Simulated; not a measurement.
Reactions of CH₉ClN₂Si₂, SMILES `N[SiH2]C[SiH](N)Cl`.

Program: an electronic-structure code. Geometries: PBE0-D4/def2-TZVP. ΔE: electronic, gas phase. CCSD(T)/CBS adds triple-zeta CCSD(T) − MP2 to the extrapolated MP2 energy (def2 sets, frozen cores). This one scheme is used for every species. One conformer a species, not always the lowest.

Task: Order these by ΔE at CCSD(T)/CBS, lowest first. (An estimate is asked.)
A. `N[SiH2]C[SiH](N)Cl` + `O=CO` → `N[SiH2]OC=O` + `C[SiH](N)Cl`
B. `N[SiH2]C[SiH](N)Cl` + `N[SiH](F)S` → `N[Si@H](F)S[Si@@H](N)Cl` + `C[SiH2]N`
C. `N[SiH2]C[SiH](N)Cl` + `N[SiH](O)Cl` → `N[SiH2]O[SiH](N)Cl` + `C[SiH](N)Cl`
D. `N[SiH2]C[SiH](N)Cl` + `FCCCl` → `N[SiH2]CCF` + `N[SiH](Cl)CCl`
E. `N[SiH2]C[SiH](N)Cl` + `SS` → `N[SiH2]SS` + `C[SiH](N)Cl`

Result: C (-1.13 eV), A (-0.85 eV), E (-0.56 eV), B (-0.40 eV), D (+0.38 eV).

Largest T1 diagnostic: 0.016, for `O=CO`.

Wall times of runs on species here: PBE0-D4/def2-TZVP vibrational analysis (8 runs), 11 s to 2.7 min each. They ran on 2 to 4 threads of various AMD EPYC and Arm Neoverse processors (where recorded), plus one NVIDIA H100 GPU for one of the runs. Some shared hosts and GPUs; development build.
